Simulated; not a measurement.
The seaborgium ion Sg4+, 102 electrons, occupied as [Rn] 5f14 6d2.

Calculated with a radial shooting solver on a logarithmic mesh with Libxc functionals: scalar-relativistic Kohn-Sham, LDA (Slater exchange, Perdew-Wang correlation), spin-polarised, spherical densities, finite nucleus; open shells are filled with parallel spins first (spin-orbit coupling, left out, can overturn this in heavy ions); Fermi nuclear charge, rms radius 5.97 fm (estimated from 0.836 A^(1/3) + 0.57 fm).

Energy parts (eV):
| part | energy |
|---|---|
| total | -1100213.91 |
| kinetic | 1393218.31 |
| electron-nucleus | -2872299.93 |
| Hartree | 395033.02 |
| exchange-correlation | -16165.31 |

Orbitals (lengths in bohr, moments of r in powers of bohr; <r^-3> diverges for s and p1/2):
| orbital | occ. | eigenvalue (eV) | <r^-3> | <r> | <1/r> |
|---|---|---|---|---|---|
| 1s up | 1 | -165623.4 | - | 0.01088 | 163.0 |
| 1s down | 1 | -165623.4 | - | 0.01088 | 163.0 |
| 2s up | 1 | -32863.26 | - | 0.04561 | 38.53 |
| 2s down | 1 | -32863.20 | - | 0.04561 | 38.53 |
| 2p up | 3 | -25638.68 | 89150 | 0.04466 | 29.09 |
| 2p down | 3 | -25638.63 | 89150 | 0.04466 | 29.09 |
| 3s up | 1 | -8693.123 | - | 0.1184 | 13.92 |
| 3s down | 1 | -8693.101 | - | 0.1184 | 13.92 |
| 3p up | 3 | -6747.840 | 22900 | 0.1263 | 11.34 |
| 3p down | 3 | -6747.817 | 22900 | 0.1263 | 11.34 |
| 3d up | 5 | -5421.163 | 2178 | 0.1159 | 10.31 |
| 3d down | 5 | -5421.125 | 2178 | 0.1159 | 10.31 |
| 4s up | 1 | -2426.861 | - | 0.2532 | 6.106 |
| 4s down | 1 | -2426.816 | - | 0.2532 | 6.106 |
| 4p up | 3 | -1795.560 | 6476 | 0.2798 | 5.112 |
| 4p down | 3 | -1795.516 | 6476 | 0.2798 | 5.112 |
| 4d up | 5 | -1290.351 | 576.0 | 0.2888 | 4.595 |
| 4d down | 5 | -1290.300 | 576.0 | 0.2888 | 4.595 |
| 4f up | 7 | -799.4018 | 134.5 | 0.2763 | 4.249 |
| 4f down | 7 | -799.3542 | 134.5 | 0.2763 | 4.249 |
| 5s up | 1 | -620.0971 | - | 0.5055 | 2.870 |
| 5s down | 1 | -619.9980 | - | 0.5056 | 2.870 |
| 5p up | 3 | -412.9662 | 1771 | 0.5792 | 2.393 |
| 5p down | 3 | -412.8738 | 1771 | 0.5792 | 2.393 |
| 5d up | 5 | -234.2703 | 135.2 | 0.6616 | 2.025 |
| 5d down | 5 | -234.1640 | 135.2 | 0.6614 | 2.025 |
| 5f up | 7 | -70.8948 | 19.86 | 0.8592 | 1.524 |
| 5f down | 7 | -70.6023 | 19.99 | 0.8554 | 1.529 |
| 6s up | 1 | -131.9851 | - | 1.078 | 1.247 |
| 6s down | 1 | -131.4291 | - | 1.075 | 1.251 |
| 6p up | 3 | -81.2341 | 303.6 | 1.348 | 0.9638 |
| 6p down | 3 | -80.2257 | 308.5 | 1.341 | 0.9698 |
| 6d up | 2 | -41.2100 | 13.78 | 1.878 | 0.6705 |
| 6d down | 0 | -39.7638 | 13.99 | 1.878 | 0.6729 |

The highest occupied level is 6d up at -41.210 eV. For comparison, the ionisation energy in NIST's Atomic Spectra Database is 47.2 eV (semi-empirical). In exact Kohn-Sham theory the highest level is minus the ionisation energy, but local and semilocal functionals leave it too shallow, through self-interaction and a potential that decays too fast; potentials with the right tail come closer. The electron density at the nucleus is 2.33e+07 e/bohr^3 (large components only). Spin moment in Bohr magnetons: 2. Summed over all electrons, <r^2> = 45.82 bohr^2, which gives a Langevin (diamagnetic) susceptibility term of -36.3 x 10^-6 cm^3/mol. The spin density at the nucleus is -57.94 e/bohr^3 (1s -0.53, 2s -2.70, 3s 0.78, 4s 0.99, 5s 0.27, 6s -56.76).

The run behind this needed 0.5 s of wall time on one thread (processor not recorded).
